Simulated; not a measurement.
Reactions of `C[Si](N)(S)Cl`.

Program: an electronic-structure code. Geometries: PBE0-D4/def2-TZVP. ΔE: electronic, gas phase. CCSD(T)/CBS adds triple-zeta CCSD(T) − MP2 to the extrapolated MP2 energy (def2 sets, frozen cores). This one scheme is used for every species, atoms too. Functionals use def2-TZVPP. No spin–orbit coupling; open shells (•) take unrestricted orbitals. Spin–orbit coupling would lower the free atoms: a little for C, Cl, S, Si. Bonds to Zn are less sure, by a few kJ/mol each and by 10 to 20 or more in all where they break to atoms, as the def2 sets lack core-valence functions. Scalar relativity is left out up to krypton. One conformer a species, not always the lowest.

| reaction | CCSD(T)/CBS(def2) (kJ/mol) |
| --- | --- |
| `C[Si](N)(S)Cl` → C• + Cl• + 6 H• + N• + S• + Si• | 3899 |
| `C[Si](N)(S)Cl` → `CS[SiH](N)Cl` | ? |
| `C[Si](N)(S)Cl` → `CN[SiH](S)Cl` | ? |
| `C[Si](N)(S)Cl` + `O[CH2][Zn][F]` → `C[Si](N)(O)Cl` + `[F][Zn][CH2]S` | -109 |
| `C[Si](N)(S)Cl` + `C=CN([SiH3])C=O` → `N[Si](S)(Cl)C=O` + `C=CN(C)[SiH3]` | 137 |
| `C[Si](N)(S)Cl` → `NC(S)[SiH2]Cl` | 275 |
| `C[Si](N)(S)Cl` → `[CH2]` (triplet) + `N[SiH](S)Cl` | ? |
| `C[Si](N)(S)Cl` + NH₃ → `C[Si](N)(N)S` + HCl | 48 |
| `C[Si](N)(S)Cl` + CH₄ → `C[Si](C)(N)S` + HCl | 115 |
| `C[Si](N)(S)Cl` + H–F → `C[Si](F)(S)Cl` + NH₃ | -76 |

(1) Fill in the missing values. (Estimate.)

Largest T1 diagnostic: 0.016, for `O[CH2][Zn][F]`.

Answers

(1) Computed: `C[Si](N)(S)Cl` → `CS[SiH](N)Cl`: +66.6 kJ/mol; `C[Si](N)(S)Cl` → `CN[SiH](S)Cl`: +91.1 kJ/mol; `C[Si](N)(S)Cl` → `[CH2]` (triplet) + `N[SiH](S)Cl`: +489.1 kJ/mol.

Wall-clock times of runs on species here (2 to 14 atoms): PBE0-D4/def2-TZVPP single point (19 runs), 0.15 to 7.5 s each; PBE0-D4/def2-TZVP relaxation (19 runs), 0.65 s to 2.8 min each; PBE0-D4/def2-TZVP vibrational analysis (14 runs), 1.2 s to 4.3 min each; CCSD(T)/def2-TZVPP single point (17 runs), 0.25 s to 15 min each. They ran on 2 to 4 threads of various AMD EPYC, Arm Neoverse and Intel Xeon processors (where recorded). Some hosts were shared, and the program was a development build.
